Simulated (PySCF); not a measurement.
**Computed properties of RbCl, SMILES [Cl][Rb]**

RbCl, SMILES [Cl][Rb]. Coordinates come from a B3LYP-D3(BJ)/def2-TZVPD optimisation. The def2 effective core potentials stand for the cores of Rb; spin–orbit coupling is left out. All values are computed for the isolated molecule unless a solvent is named; none is compared with measurement here.

**Structure.** The optimised structure has C∞v symmetry. All 1 harmonic modes at B3LYP-D3(BJ)/def2-TZVPD (PySCF) are real, so it is a minimum.

**Vibrations.** The strongest infrared lines (harmonic, unscaled, degenerate partners summed) lie at 219 cm⁻¹ (44 km/mol, Cl 71 %, Rb 29 %). The softest mode is at 219 cm⁻¹ and the zero-point energy is 0.3 kcal/mol.

**Electronic structure.** CAM-B3LYP/def2-TZVPD (PySCF) places the frontier levels at -7.22 and -1.00 eV, a gap of 6.22 eV, and gives a dipole moment of 11.13 D and a mean polarisability of 40.0 bohr³. PBE/def2-TZVPD (PySCF) at the same geometry gives -4.62 and -1.89 eV, so its gap is 3.49 eV narrower. An orbital gap is neither the optical nor the fundamental gap.

**Excitations.** TDDFT-ωB97X/def2-TZVPD (PySCF) has S1 at 4.96 eV (250 nm, f = 0.063, bright); the most intense of the 10 singlets computed lies at 6.36 eV (f = 0.13). Strengths of degenerate partners are summed. T1 (TDA) is at 4.95 eV. TDDFT-PBE/def2-TZVPD (PySCF) puts S1 at 2.74 eV. With TDDFT-ωB97X no vertical singlet excitation falls in the visible range (under 3.1 eV), whereas the S1 of TDDFT-PBE does.
